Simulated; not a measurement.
The numbers below are computed, except where a source is named.
Species: Nd+. Configuration: [Kr] 4d10 4f4 5s1 5p6 6s2 (not the ground configuration). Code: a radial shooting solver on a logarithmic mesh with Libxc functionals. Model: scalar-relativistic Kohn-Sham, BLYP, spin-polarised, spherical densities, finite nucleus; open shells are filled with parallel spins first (spin-orbit coupling, left out, can overturn this in heavy ions); Fermi nuclear charge, rms radius 4.9123 fm.

Unscreened Slater integrals over Kohn-Sham orbitals (hartree). They are taken over the spin-up orbitals.

| integral | value |
|---|---|
| F0(6s,6s) | 0.24241 |
| F0(6s,4f) | 0.31286 |
| G3(6s,4f) | 0.014617 |
| F0(6s,5p) | 0.29875 |
| G1(6s,5p) | 0.024352 |
| F0(6s,5s) | 0.30367 |
| G0(6s,5s) | 0.013736 |
| F0(4f,4f) | 0.91191 |
| F2(4f,4f) | 0.42159 |
| F4(4f,4f) | 0.26214 |
| F6(4f,4f) | 0.18792 |
| F0(4f,5p) | 0.63126 |
| F2(4f,5p) | 0.23596 |
| G2(4f,5p) | 0.13826 |
| G4(4f,5p) | 0.10428 |
| F0(4f,5s) | 0.70142 |
| G3(4f,5s) | 0.15305 |
| F0(5p,5p) | 0.53957 |
| F2(5p,5p) | 0.29119 |
| F0(5p,5s) | 0.57555 |
| G1(5p,5s) | 0.38578 |
| F0(5s,5s) | 0.62209 |

Derived for the open shells (J is the average intra-shell exchange parameter used in DFT+U). 4f: F4/F2 = 0.622, F6/F2 = 0.446, J = (286 F2 + 195 F4 + 250 F6)/6435 = 0.03398 hartree.

The calculation behind this took 0.34 s of wall time on one thread (processor not recorded).
